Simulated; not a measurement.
A search over several starts for the lowest SCF solution of BeC2N2⁺, that is Be(CN)2 with one electron fewer at the given spin, in a small basis.

```yaml
crystal:
  periodic: [false, false, false]
  atoms:
    - {symbol: Be, position_ang: [0.006051, 0.006271, -0.000061]}
    - {symbol: C, position_ang: [0.009458, 0.011732, 1.643393]}
    - {symbol: N, position_ang: [0.004433, 0.014023, 2.797667]}
    - {symbol: C, position_ang: [-0.004261, -0.008568, -1.643437]}
    - {symbol: N, position_ang: [-0.015682, -0.023457, -2.797572]}
basis:
  gaussian: {orbitals: def2-SVP}
total_charge: 1
magnetization: {spin_polarized: true, initial_magnetization: 1}
hamiltonian: {xc: pbe0, dispersion: d4}
output: {orbitals: {seedname: orbitals}}
```

```sh
$ dft run in.yaml --threads 4 --pin off --events-out ev --progress --plain --max-ram 3916MiB
```

Shortened log:

```
Functional definition: PBE0
704 factors; integrals over basis functions are off by at most 7.8e-4 eV
mean field evaluation 1: about -5423.7052 eV, gradient 3.6e1 eV
mean field evaluation 2: about -5410.7991 eV, gradient 6.2e1 eV
mean field evaluation 4: about -5430.2640 eV, gradient 2.0e0 eV
mean field evaluation 8: about -5430.2971 eV, gradient 2.6e-1 eV
mean field evaluation 16: about -5430.5286 eV, gradient 5.7e-2 eV
mean field evaluation 32: about -5430.7378 eV, gradient 3.3e-3 eV
mean field evaluation 64: about -5430.7378 eV, gradient 9.7e-4 eV
mean field evaluation 96: about -5430.7194 eV, gradient 1.1e0 eV
mean field -5430.73783569 eV, -199.5759343752 hartree, gradient 3.5e-6 eV, S^2 0.764542; 6 other end points of the search recorded, 0 dependent functions left out
reference -5430.73785883 eV, -199.5759352256 hartree; 15, 14 occupied and 50, 51 virtual orbitals, 704 factors
Total energy: -5430.79223446 eV, -199.5779334932 hartree
```

It took 8.5 s on 4 threads of Arm Neoverse V1 on a shared host.
